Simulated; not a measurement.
Hg III, configuration [Xe] 4f14 5d9 5f1 (not the ground configuration). All-electron calculation, Dirac Kohn-Sham, LDA (Slater exchange, Perdew-Wang correlation), spin-unpolarised, spherical densities, finite nucleus; open shells fill j = l - 1/2 first; Fermi nuclear charge, rms radius 5.4648 fm. Program: a radial shooting solver on a logarithmic mesh with Libxc functionals.

X-ray form factor f0, the Fourier transform of the density (f0(0) = 78):

sin(theta)/lambda (1/angstrom)  f0 (electrons)
0.05                                    76.877
0.1                                     74.439
0.15                                    71.416
0.2                                     67.896
0.25                                    64.115
0.3                                     60.338
0.4                                     53.406
0.5                                     47.596
0.6                                     42.781
0.8                                     35.128
1                                       29.098
1.25                                    23.314
1.5                                     19.323
2                                       14.956

Time and hardware: the calculation behind this took 0.24 s of wall time on one thread (processor not recorded).
